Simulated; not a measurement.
Harmonic frequencies (cm⁻¹) at PBE0-D4/def2-TZVP from the program: 131, 164, 178, 226, 274, 371, 491, 510, 663, 846, 856, 948, 949, 970, 1078, 1108, 1140, 1181, 1186, 1290, 1373, 1392, 1435, 1449, 1462, 1473, 1724, 2425, 2455, 2562, 3047, 3054, 3104, 3115, 3177, 3182.

Task: Which molecule is it?
A. `BOC(C)C`
B. `CCB(C)O`
C. `[BH3-][O+]=C(C)C`
D. `BC(C)(C)O`

Result: C.

Wall-clock times of runs on species here: PBE0-D4/def2-TZVP vibrational analysis (4 runs), 76 s to 8.9 min each. They ran on 4 threads of various AMD EPYC, Arm Neoverse and Intel Xeon processors (where recorded). Some shared hosts; development build.
